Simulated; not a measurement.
Trial structure: HfCl2(OSiH3), ligands placed rigidly round Hf1: trigonal pyramidal.

```xyz
8

Hf     0.6918     1.2500     1.5964
Cl     2.5587     1.2500     0.4298
Cl    -0.2420     2.8673     0.4295
O     -0.0924    -0.1082     0.6164
Si    -0.6234    -1.1142    -0.5421
H     -0.4934    -0.4203    -1.8279
H     -2.0211    -1.4147    -0.2161
H      0.2218    -2.3099    -0.4860
```
Charge 0, spin multiplicity 2.

Problem. Where does a relaxation with PBE0/def2-TZVP with def2 ECPs, unrestricted take it?

Solution. After 12 energy evaluations the energy has fallen by 140.1 kJ/mol and the intended bonds are there, in a shape that is trigonal planar. The end point (C1): very flat minimum (lowest mode 5 cm⁻¹; its symmetry is not resolved).

Final distances Hf1–Cl2 2.344 Å, Hf1–Cl3 2.344 Å, Hf1–O4 1.911 Å; angles at Hf1 118, 118, 124°.

At the end point <S²> = 0.75. Spin–orbit coupling is left out, which matters for heavy atoms. The multiplicity was held at 2; other spin states were not compared, and one may lie lower. Bonds are judged by distance (1.2 times the sum of covalent radii, 1.32 for bridging hydrogen, 1.5 where pieces are held stiffly; atoms across a flat four-ring of two O, N, S or halogen bridges, and doubly bridged s-block atoms, are not joined).
